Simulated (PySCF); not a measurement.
Isomers C5H9ClOSi:

A. `[SiH3]O/C(Cl)=C\C1CC1`
B. `C/C=C(\C=O)C[SiH2]Cl`
C. `O=C(/C=C/Cl)CC[SiH3]`
D. `C#C[Si@@H](Cl)[C@@H](C)OC`

Spectrum 1. ¹³C{¹H} NMR (computed): δ 200.5 (C), 153.9 (CH), 136.0 (CH), 44.5 (CH2), 5.2 (CH2).

Spectrum 2. ¹³C{¹H} NMR (computed): δ 105.4 (CH), 87.7 (C), 77.9 (CH), 59.7 (CH3), 16.7 (CH3).

Spectrum 3. ¹³C{¹H} NMR (computed): δ 193.2 (CH), 154.8 (CH), 140.2 (C), 26.6 (CH2), 15.7 (CH3).

Spectrum 4. ¹³C{¹H} NMR (computed): δ 145.0 (C), 117.4 (CH), 12.9 (CH), 8.7 (CH2).

- coordinates at the GFN2-xTB level
- PBE0/pcSseg-1 with gauge-including orbitals
- code: PySCF
- isolated molecule, one computed conformer, relativity neglected, fast rotation and ring inversion assumed for equivalent nuclei

References, each an isolated molecule treated in the same way: ¹³C (σref 186.93) vs TMS. Shifts are as computed. Against solution values, carbons near 30 ppm lie about +3 ppm off and those near 130 ppm about +5 ppm; carbons on Cl a further +6 ppm. Of 1309 compounds with measured shifts, 239 miss one by over three times the rms of a fit or turn the order of signals round; such compounds aren't used in these exercises. Carbons bonded to Cl come out too deshielded.

Question: Which spectrum belongs to which compound?

Answer: 1–C, 2–D, 3–B, 4–A.

- Spectrum 1 (C): 5 ¹³C signals; δC 200.5 is a ketone carbonyl carbon; δC 153.9 is a β carbon of a C=C–C=O unit.
- Spectrum 2 (D): 5 ¹³C signals; δC 87.7 is an alkyne carbon; δC 77.9 is an sp3 CH bonded to O and Si.
- Spectrum 3 (B): 5 ¹³C signals; δC 193.2 is an aldehyde carbonyl carbon; δC 154.8 is a β carbon of a C=C–C=O unit.
- Spectrum 4 (A): 4 ¹³C signals; δC 145.0 is an alkene carbon bearing oxygen; δC 12.9 is a three-membered-ring carbon.

Run times: 4 timed runs behind this (PBE0/pcSseg-1 NMR shielding; inputs of 17 atoms) needed 33 to 76 s of wall time each, on one thread of various Arm Neoverse processors. The hosts were shared with other jobs.
